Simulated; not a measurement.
The gradient vanishes at this geometry of CH6F2Si2.

```xyz
11

F      1.7800     0.4497    -1.6077
Si     1.4078     0.8227    -0.0743
C      0.1580    -0.4557     0.5637
F     -0.0646    -0.0967     1.9345
Si    -1.5216    -0.5376    -0.3364
H      0.8049     2.1862    -0.0536
H      2.6572     0.7758     0.7390
H      0.6176    -1.4609     0.5587
H     -2.4191    -1.5040     0.3649
H     -2.1502     0.8169    -0.3518
H     -1.2701    -0.9966    -1.7369
```
Charge 0, spin multiplicity 1.

Problem. Minimum or saddle, according to PBE/def2-TZVP, restricted?

Solution. Minimum. Vibrational wavenumbers (cm⁻¹): 44, 100, 127, 190, 223, 289, 487, 531, 596, 682, 742, 803 (the lowest ones). Another start of this set ends 0.38 kcal/mol lower at this level (same bonds; that end against this one: another conformation, F–C–Si–F torsions 78° against 177°; C1).
